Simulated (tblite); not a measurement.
Species: C7H13PS.
Atom-mapped SMILES: `[CH3:1][CH2:2][C:3]1=[CH:4][CH2:5][P@@:6]([CH3:7])(=[S:8])[CH2:9]1` (hydrogens: H10, H11, H12 on C1; H13, H14 on C2; H15 on C4; H16, H17 on C5; H18, H19, H20 on C7; H21, H22 on C9)

Structure used (GFN2-xTB), in Å, numbered top down from 1:
```xyz
22
C7H13PS angstrom
C     -2.411    1.173    0.198
C     -2.169   -0.328    0.022
C     -0.706   -0.643    0.002
C     -0.011   -1.124    1.026
C      1.453   -1.356    0.824
P      1.836   -0.353   -0.686
C      2.047    1.354   -0.044
S      3.226   -0.961   -1.890
C      0.076   -0.395   -1.259
H     -3.478    1.383    0.214
H     -1.964    1.738   -0.617
H     -1.978    1.518    1.134
H     -2.625   -0.659   -0.914
H     -2.646   -0.865    0.844
H     -0.456   -1.365    1.979
H      1.673   -2.408    0.611
H      2.061   -1.054    1.680
H      1.230    1.624    0.620
H      2.085    2.036   -0.893
H      2.998    1.405    0.486
H     -0.040   -1.225   -1.964
H     -0.211    0.524   -1.774
```

Level: GFN2-xTB in tblite, geometry and Hessian alike; calculated harmonic values, unscaled, isolated species. The method is semi-empirical: single wavenumbers can be off by several per cent or more. One conformer, not necessarily the lowest.

Harmonic wavenumbers (cm⁻¹): 49.8, 54.7, 140.9, 151.0, 168.6, 195.5, 204.3, 229.3, 245.3, 305.4, 341.8, 372.7, 499.6, 566.0, 640.6, 735.7, 740.0, 752.8, 761.6, 786.1, 820.0, 837.4, 849.8, 876.6, 883.7, 1002.3, 1008.9, 1057.5, 1062.4, 1079.7, 1086.6, 1145.6, 1187.5, 1214.1, 1234.3, 1297.7, 1299.6, 1321.1, 1408.5, 1410.9, 1416.9, 1421.4, 1429.8, 1478.9, 1501.8, 1503.6, 1712.2, 2918.7, 2922.1, 2953.6, 2959.9, 2972.3, 2987.9, 2995.4, 2998.1, 3011.9, 3033.4, 3035.7, 3042.8, 3088.3.

A = 2378, B = 673.3, C = 652.7 MHz; mass 160.048 u (most abundant isotopes); point group C1, symmetry number 1.

Q: What is the zero-point energy?

A: ½Σν̃ = 39705 cm⁻¹ = 474.98 kJ/mol.

Q: Entropy at 400 K, 1 bar (ideal gas, RRHO, classical rotation)?

A: Translation 178.26, rotation 129.64, vibration 190.40: S = 498.3 J/(mol K).

Q: And Cp and H(400 K) − H(0)?

A: Cp = 230.61 J/(mol K), of which vibrations give 197.36 (their classical limit is 60 R = 498.9); H(400 K) − H(0) = 53.24 kJ/mol without the zero-point energy, 39.94 from vibrations.

Q: What must be added to the electronic energy to get the Gibbs energy at 400 K and 1 bar?

A: ZPE + [H(400 K) − H(0)] − T·S = 474.98 + 53.24 − 199.32 = 328.90 kJ/mol.

Q: Which modes carry the vibrational entropy at 400 K?

A: 49.8 cm⁻¹: 22.62; 54.7 cm⁻¹: 21.85; 140.9 cm⁻¹: 14.05; 151.0 cm⁻¹: 13.49; 168.6 cm⁻¹: 12.60; 195.5 cm⁻¹: 11.41 J/(mol K); the other 54 give 94.37 together.

Q: How do the functions run with temperature in this model?

A: 
```tsv
T (K)	S (J/(mol K))	Cp (J/(mol K))	H − H(0) (kJ/mol)	G − H(0) (kJ/mol)	ln q(vib)
150	340.9	110.8	10.67	-40.46	3.33
250	408.2	157.5	24.04	-78.00	6.37
298.15	438.0	181.6	32.21	-98.37	7.83
600	607.0	306.1	107.39	-256.84	16.83
900	746.1	378.8	211.02	-460.48	25.26
```

q(vib) and H(0) count from the zero-point level.

Q: Blend soft modes into free rotors: weight 1/[1 + (100 cm⁻¹/ν̃)⁴] for the oscillator and the rest for a rotor with moment μB/(μ + B), μ = h/(8π²ν), B = 10⁻⁴⁴ kg m². What vibrational entropy results?

A: 177.48 J/(mol K) in place of 190.40, which changes −T·S at 400 K by +5.17 kJ/mol.

Hindered rotation and anharmonicity are outside this model. Other conformers, if any are populated, would add a mixing term that is left out. The structure is chiral; the term R ln 2 for an equal mix with its mirror image is left out.
